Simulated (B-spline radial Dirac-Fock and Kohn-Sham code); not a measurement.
# The N4-O23O23 Auger spectrum of Am²⁺

System: americium as Am²⁺ in the configuration 1s2 2s2 2p6 3s2 3p6 3d10 4s2 4p6 4d10 4f14 5s2 5p6 5d10 5f7 6s2 6p6.

Level of theory: relaxed Dirac-Fock hole states (ΔSCF) with Breit and QED corrections and a finite nucleus; a radial atomic solver. The two-hole levels come from diagonalising the Coulomb interaction among the jj configurations; intensities are independent-particle Coulomb rates. Kinetic energies are from the vacuum level. No correlation. Open outer shells are spectators and are not coupled to the holes.

```
kinetic energy (eV)  J  leading jj holes (weight)  leading LS term (weight)  intensity (%)
              247.6  0                O2O2 (1.00)                ³P0 (0.63)           14.9
              316.6  2                O2O3 (1.00)                ¹D2 (0.69)           64.1
              319.5  1                O2O3 (1.00)                ³P1 (1.00)            1.1
              380.4  0                O3O3 (1.00)                ¹S0 (0.63)            1.0
              386.1  2                O3O3 (1.00)                ³P2 (0.69)           18.8
```

The strongest line, by its leading LS label ¹D2, lies at 316.6 eV. The mean weight of the leading component is 1.00 in jj and 0.73 in LS coupling, so jj labels describe these levels better.

Values without a named source are computed, but for edge energies of neutral atoms, which are taken from tables.
